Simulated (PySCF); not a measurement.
The PySCF input:
```python
from pyscf import gto, scf, dft

mol = gto.M(
    atom='''
C     0.00115726    0.01003220    0.11038988
C     0.01388675    0.12038277    1.32463807
C    -0.01295680   -0.11232118   -1.23593195
H     0.02483153    0.21526197    2.36864642
H     0.90225786   -0.24555186   -1.78366465
H    -0.93961264   -0.07827287   -1.77955781
''',
    basis='6-31g*',
    spin=1,
    verbose=4,
)

mf = dft.UKS(mol)
mf.xc = 'm062x'
mf.kernel()
```

Task: What does this run give for the total energy, Mulliken (on the basis functions themselves) charges in atom order?

Result: 
- total energy = -115.933743 Ha
- Mulliken (on the basis functions themselves) charges in atom order = C1 0.30, C2 -0.45, C3 -0.47, H4 0.23, H5 0.19, H6 0.19

These values belong to the state on which the SCF converged, which isn't shown to be the lowest.
